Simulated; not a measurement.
Values are calculated unless marked as measured or tabulated.
N2+, 5 electrons, occupied as [He] 2s1.5 2p1 3s0.5 (fractional occupations, a model configuration). Code: a radial shooting solver on a logarithmic mesh with Libxc functionals. Model: Dirac Kohn-Sham, PBE, spin-unpolarised, spherical densities, point nucleus; open shells are shared between the two j in proportion to 2j + 1.

Unscreened Slater integrals over Kohn-Sham orbitals (eV). Large and small components are both included. Empty in this configuration: 3p1/2.

\begin{tabular}{lr}
integral & value \\ \hline
F0(3s1/2,3s1/2) & 7.4465 \\
F0(3s1/2,2p3/2) & 9.7189 \\
G1(3s1/2,2p3/2) & 0.88589 \\
F0(3s1/2,2p1/2) & 9.7198 \\
G1(3s1/2,2p1/2) & 0.88579 \\
F0(3s1/2,2s1/2) & 9.6586 \\
G0(3s1/2,2s1/2) & 0.69156 \\
F0(3s1/2,3p1/2) & 7.1956 \\
G1(3s1/2,3p1/2) & 4.8193 \\
F0(2p3/2,2p3/2) & 22.667 \\
F2(2p3/2,2p3/2) & 10.600 \\
F0(2p3/2,2p1/2) & 22.675 \\
G2(2p3/2,2p1/2) & 10.600 \\
F0(2p3/2,2s1/2) & 21.953 \\
G1(2p3/2,2s1/2) & 13.365 \\
F0(2p3/2,3p1/2) & 9.3186 \\
G2(2p3/2,3p1/2) & 0.86012 \\
F0(2p1/2,2p1/2) & 22.684 \\
F0(2p1/2,2s1/2) & 21.960 \\
G1(2p1/2,2s1/2) & 13.365 \\
F0(2p1/2,3p1/2) & 9.3197 \\
G0(2p1/2,3p1/2) & 0.82890 \\
F0(2s1/2,2s1/2) & 21.501 \\
F0(2s1/2,3p1/2) & 9.2249 \\
G1(2s1/2,3p1/2) & 0.68476 \\
F0(3p1/2,3p1/2) & 6.9763 \\
\end{tabular}

The run behind this took 0.1 s (wall time) on one thread (processor not recorded).
